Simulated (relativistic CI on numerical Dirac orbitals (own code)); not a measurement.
# Mc XCIX: q coefficients and field-shift factors

Calculated at this level of theory: Dirac-Coulomb-Breit CI, orbitals from a KLI potential per configuration, derivatives by finite differences, unscaled Slater integrals, QED left out (own radial code, finite nucleus).

CI space (outside the closed core [Ne]): 3s²3p⁵, 3s²3p⁴3d, 3s3p⁶, 3s3p⁵3d, 3s3p⁴3d², 3p⁶3d, 3p⁵3d², 3p⁴3d³. Double excitations out of closed p, d and f shells are left out; levels of such configurations are missing from the list, as are those of other unlisted configurations, and high levels can miss mixing partners.

With x = (α/α₀)² − 1 an excitation energy changes as ω = ω₀ + qx; K = 2q/ω₀ is the relative enhancement. Terms are leading LS components, so labels can repeat. The field-shift factor is F = δν/δ⟨r²⟩ for the transition from the lowest level.

Lowest level 3s²3p⁵ ²P°3/2.

| Level | ω₀ (cm⁻¹) | q (cm⁻¹) | F (GHz/fm²) |
| --- | --- | --- | --- |
| 3s²3p⁴3d ²D3/2 | 3429470 | 489300 | 1160 |
| 3s²3p⁴3d ⁴D5/2 | 3525386 | 474500 | 1180 |
| 3s²3p⁴3d ²F7/2 | 3529735 | 442000 | 1190 |
| 3s²3p⁴3d ⁴P1/2 | 3541375 | 494600 | 1120 |
| 3s²3p⁴3d ²D3/2 | 3854852 | 504500 | 1240 |
| 3s²3p⁴3d ²F7/2 | 8265325 | 5.573e+06 | 2860 |
| 3s²3p⁴3d ⁴F9/2 | 8281493 | 5.556e+06 | 2910 |
| 3s²3p⁴3d ²P1/2 | 8441099 | 5.624e+06 | 2670 |
| 3s²3p⁴3d ²D5/2 | 8719970 | 5.624e+06 | 2910 |
| 3s²3p⁴3d ²P3/2 | 8824316 | 5.637e+06 | 2920 |
| 3s²3p⁴3d ²D5/2 | 8885821 | 5.639e+06 | 2850 |
| 3s²3p⁵ ²P°1/2 | 27777469 | 5.18e+07 | -122000 |
| 3s3p⁶ ²S1/2 | 30849858 | 5.174e+07 | -305000 |
| 3s²3p⁴3d ⁴D1/2 | 31069228 | 5.203e+07 | -198000 |
| 3s²3p⁴3d ⁴F3/2 | 31158688 | 5.218e+07 | -120000 |
| 3s²3p⁴3d ²G7/2 | 31226500 | 5.209e+07 | -120000 |
| 3s²3p⁴3d ⁴F5/2 | 31235055 | 5.216e+07 | -120000 |
| 3s²3p⁴3d ²D5/2 | 31755548 | 5.236e+07 | -121000 |
| 3s²3p⁴3d ²D3/2 | 31821522 | 5.237e+07 | -121000 |
| 3s²3p⁴3d ²P1/2 | 32035459 | 5.213e+07 | -224000 |
| 3s3p⁵3d ⁴P°1/2 | 34369618 | 5.167e+07 | -488000 |
| 3s3p⁵3d ⁴P°3/2 | 34527166 | 5.167e+07 | -488000 |
| 3s3p⁵3d ²F°7/2 | 34598709 | 5.166e+07 | -488000 |

At this charge energies of transitions that change n are usually good to better than 1 %, and those within a shell (Δn = 0) to a few per cent.

(1) Which transition from the lowest level has the largest |K|?

Results:

(1) 3s²3p⁵ ²P°1/2 at 27777469 cm⁻¹, K = 3.73.
